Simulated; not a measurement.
`[Li-]1[O]C=CC=[O+]1` + `[Li][OH]` → `[Li][O][Li]` + `O=C/C=C\O` at 400 K and 1 bar (ligand exchange at a Li–O bond).

Isolated molecules relaxed with PBE0-D4/def2-TZVP; ΔE leaves out vibrations. CBS: MP2 limit from def2 TZ/QZ plus the TZ coupled-cluster correction, frozen cores. For Li outer-core shells are correlated without core-valence functions, which leaves a few kJ/mol of doubt a bond. Each species was taken in one conformer, which may not be the lowest.

```csv
species,CCSD(T)/CBS energy (Eh),H − E (kJ/mol),S (J/(mol·K))
`[Li-]1[O]C=CC=[O+]1`,-273.87736,179.9,328.9
`[Li][OH]`,-83.31445,49.7,222.0
`[Li][O][Li]`,-90.22019,30.5,244.1
`O=C/C=C\O`,-266.88308,200.8,313.0
```

H − E and S are ideal-gas, rigid-rotor, harmonic terms from PBE0-D4/def2-TZVP, for one conformer and one mirror image of each species. 1 Eh = 2625.50 kJ/mol, R = 8.31446 J/(mol·K).

Question: By hand: ΔE, ΔH, ΔS and ΔG.

Answer: ΔE = (-90.22019) + (-266.88308) − (-273.87736) − (-83.31445) = 0.08854 Eh = 232.5 kJ/mol. Δ(H − E) = 30.5 + 200.8 − 179.9 − 49.7 = 1.7, so ΔH = 234.2 kJ/mol. ΔS = 244.1 + 313.0 − 328.9 − 222.0 = 6.2 J/(mol·K). ΔG = 234.2 − 400 × (6.2)/1000 = 231.7 kJ/mol.

Question: By hand: the equilibrium constant, and the temperature at which ΔG would vanish if ΔH and ΔS stayed fixed.

Answer: log₁₀ K = −ΔG/(RT ln 10) = -30.3. ΔG = 0 at ΔH/ΔS = 37774 K, far beyond where these terms or the molecules hold.

The number of gas molecules stays the same, so ΔS is small and ΔH decides. A doubt of 5 kJ/mol in ΔE shifts log₁₀ K by 0.7 here. Other conformers and mirror images would add mixing entropy, several J/(mol·K) or more a flexible species. These are equilibria of isolated gas molecules and say nothing of rates. Largest T1 diagnostic: 0.021 (customary marks: 0.02 for closed shells, 0.045 for open ones).

Wall-clock times of runs on species here (3 to 9 atoms): PBE0-D4/def2-TZVP relaxation (4 runs), 2.3 to 27 s each; PBE0-D4/def2-TZVP vibrational analysis (4 runs), 2.2 s to 3.9 min each. They ran on 2 threads of AMD EPYC 7R13 (where recorded). Some hosts were shared, so the times are rough. The program was a development build.
